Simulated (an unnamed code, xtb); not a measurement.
## Isomers of CS2Si in order of energy

4 gas-phase structures of CS2Si, found in a search over its isomers (lower ones may exist). Each was relaxed with GFN2-xTB:

A. a singlet given by its coordinates
B. a singlet given by its coordinates
C. `[Si]=C1SS1`, a singlet
D. `[Si]=C=S=S`, a singlet

B (Å):

```yaml
atoms:
  - { symbol: C, position_ang: [1.1135, -1.8213, 0.9143] }
  - { symbol: S, position_ang: [0.1487, -1.1052, -0.3628] }
  - { symbol: S, position_ang: [2.6244, -1.5712, 1.4223] }
  - { symbol: Si, position_ang: [-0.5465, -2.7191, 1.0335] }
```

Close contacts (Å): C1–S2 1.75, C1–S3 1.61, C1–Si4 1.89, S2–Si4 2.24.

A (Å):

```xyz
4

C     0.7250   -2.6645    1.3474
S    -0.4271   -3.3978    2.1636
S     2.1050    0.0428   -0.6529
Si    0.8703   -1.2032    0.2806
```

Close contacts (Å): C1–S2 1.59, C1–Si4 1.82, S3–Si4 1.99.

Which do you expect lowest at r2SCAN-D4/def2-SVP, and how would the others follow?

Calculated order at r2SCAN-D4/def2-SVP: B (0.000), A (0.871), C (2.155), D (2.214) eV.

Energies above the lowest of each column, in eV; the last columns are at PBE-D3(BJ)/def2-SVP geometries and were run for some of them only (a dash: not run or not comparable):

```json
{"structure": "B", "GFN2-xTB": "0.000", "HF/STO-3G": "0.000", "r2SCAN-D4/def2-SVP": "0.000", "PBE-D3(BJ)/def2-SVP": "0.000", "CCSD(T)/def2-TZVPP": "0.000"}
{"structure": "A", "GFN2-xTB": "0.160", "HF/STO-3G": "2.484", "r2SCAN-D4/def2-SVP": "0.871", "PBE-D3(BJ)/def2-SVP": "0.638", "CCSD(T)/def2-TZVPP": "0.649"}
{"structure": "C", "GFN2-xTB": "0.966", "HF/STO-3G": "1.804", "r2SCAN-D4/def2-SVP": "2.155", "PBE-D3(BJ)/def2-SVP": "–", "CCSD(T)/def2-TZVPP": "–"}
{"structure": "D", "GFN2-xTB": "1.309", "HF/STO-3G": "4.530", "r2SCAN-D4/def2-SVP": "2.214", "PBE-D3(BJ)/def2-SVP": "–", "CCSD(T)/def2-TZVPP": "–"}
```

Every level run on B puts it lowest or level with the lowest. Some further structures that were screened fall inside this span and aren't listed. Frequencies (PBE-D3(BJ)/def2-SVP) were run for A, B alone. Large T1 diagnostics make some coupled-cluster values less sure.

Over these structures GFN2-xTB departs from r2SCAN-D4/def2-SVP by 0.351 eV on average once a common shift is removed. The r2SCAN-D4/def2-SVP energy: about 1.7 s on a shared host (unnamed code).

Hardware used for the timed runs behind this: one thread of Arm Neoverse V2. The machines were shared with other jobs. The unnamed code was a development build.
